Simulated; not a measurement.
Program: an electronic-structure code.

Input file:

```yaml
crystal:
  periodic: [false, false, false]
  atoms:
    - { symbol: B, position_ang: [0.047153, -0.393292, 0.172495] }
    - { symbol: "N", position_ang: [-0.009299, -0.148307, 1.549634] }
    - { symbol: H, position_ang: [-0.817711, -0.404104, 2.082353] }
    - { symbol: H, position_ang: [0.829906, -0.066458, 2.089804] }
    - { symbol: Cl, position_ang: [1.579702, -0.226984, -0.687724] }
    - { symbol: Cl, position_ang: [-1.419782, -0.841231, -0.701451] }
    - { symbol: F, position_ang: [-0.592854, 2.709969, 1.07404] }
    - { symbol: H, position_ang: [-0.420716, 1.865507, 1.35455] }
basis:
  gaussian: { orbitals: def2-SVP }
hamiltonian:
  xc: hf
neb:
  order_check: false
  images: 8
  f_tol: 0.03
  max_iterations: 8
  climbing: false
  final_atoms:
    - { symbol: B, position_ang: [-0.04787627, 0.50367231, 0.10404275] }
    - { symbol: "N", position_ang: [-0.15131951, 0.21856492, 1.71084005] }
    - { symbol: H, position_ang: [-0.23313876, -0.76927875, 1.8967165] }
    - { symbol: H, position_ang: [0.67507564, 0.5662867, 2.17531283] }
    - { symbol: Cl, position_ang: [1.4815807, -0.3716647, -0.43988586] }
    - { symbol: Cl, position_ang: [-1.60442294, -0.18601126, -0.60514247] }
    - { symbol: F, position_ang: [0.03851512, 1.84773356, 0.0013463] }
    - { symbol: H, position_ang: [-0.96201498, 0.68579723, 2.0904709] }
  initial_path: idpp
  optimiser: bfgs
```

Launched with:

```bash
$ dft run input.yaml --threads 1 --pin off --max-ram 2048MiB --backend cpu --events-out ev --progress --plain --runs-dir out
```

**Question.** What does the program answer?

**Answer.** The input was rejected before any iteration.

```
Error: YAML parse error: error: line 32 column 14: unknown variant `bfgs`, expected one of quadratic_models, fire, lbfgs
  --> <input>:32:14
   |
30 |     - { symbol: H, position_ang: [-0.96201498, 0.68579723, 2.0904709] }
31 |   initial_path: idpp
32 |   optimiser: bfgs
   |              ^ unknown variant `bfgs`, expected one of quadratic_models, fire, lbfgs
```

Timing: the run behind this (8 atoms in its input) lasted 0.02 s of wall time on one thread of Arm Neoverse V2. The host was shared, and the program was a development build.
